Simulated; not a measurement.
The technetium ion Tc13+, 30 electrons, occupied as [Ar] 3d10 4s2 (the NIST ground configuration). Calculated with a radial shooting solver on a logarithmic mesh with Libxc functionals: scalar-relativistic Kohn-Sham, PBE, spin-polarised, spherical densities, point nucleus.

Normalised radial functions P(r) = r R(r), r in bohr:

| r | 4s |
|---|---|
| 0.001499 | 0.0621 |
| 0.001703 | 0.0695 |
| 0.001936 | 0.0777 |
| 0.002183 | 0.0861 |
| 0.002481 | 0.0959 |
| 0.002797 | 0.1059 |
| 0.003179 | 0.1175 |
| 0.003613 | 0.1300 |
| 0.004074 | 0.1426 |
| 0.00463 | 0.1568 |
| 0.005263 | 0.1718 |
| 0.005934 | 0.1865 |
| 0.006744 | 0.2025 |
| 0.007665 | 0.2185 |
| 0.008642 | 0.2332 |
| 0.009822 | 0.2480 |
| 0.01107 | 0.2604 |
| 0.01259 | 0.2713 |
| 0.01431 | 0.2787 |
| 0.01613 | 0.2815 |
| 0.01833 | 0.2785 |
| 0.02083 | 0.2681 |
| 0.02349 | 0.2502 |
| 0.0267 | 0.2209 |
| 0.03035 | 0.1799 |
| 0.03421 | 0.1300 |
| 0.03889 | 0.0645 |
| 0.04384 | -0.0076 |
| 0.04983 | -0.0939 |
| 0.05664 | -0.1859 |
| 0.06386 | -0.2722 |
| 0.07258 | -0.3566 |
| 0.08249 | -0.4236 |
| 0.093 | -0.4608 |
| 0.1057 | -0.4630 |
| 0.1192 | -0.4217 |
| 0.1355 | -0.3264 |
| 0.154 | -0.1791 |
| 0.1736 | -0.0017 |
| 0.1973 | 0.2118 |
| 0.2242 | 0.4233 |
| 0.2528 | 0.5896 |
| 0.2873 | 0.6989 |
| 0.3266 | 0.7078 |
| 0.3682 | 0.6081 |
| 0.4185 | 0.3867 |
| 0.4718 | 0.0895 |
| 0.5363 | -0.2832 |
| 0.6095 | -0.6579 |
| 0.6872 | -0.9562 |
| 0.781 | -1.1677 |
| 0.8877 | -1.2379 |
| 1.001 | -1.1735 |
| 1.138 | -0.9940 |
| 1.293 | -0.7520 |
| 1.458 | -0.5202 |
| 1.657 | -0.3102 |
| 1.868 | -0.1680 |
| 2.123 | -0.0750 |
| 2.413 | -0.0281 |
| 2.721 | -0.0094 |
| 3.092 | -0.0024 |

4s: eigenvalue -304.34 eV, 3 radial nodes at r = 0.0433, 0.174, 0.487 bohr, <r> = 0.932 bohr, 90 % of the charge inside 1.32 bohr.

The run behind this took 0.24 s of wall time on one thread (processor not recorded).
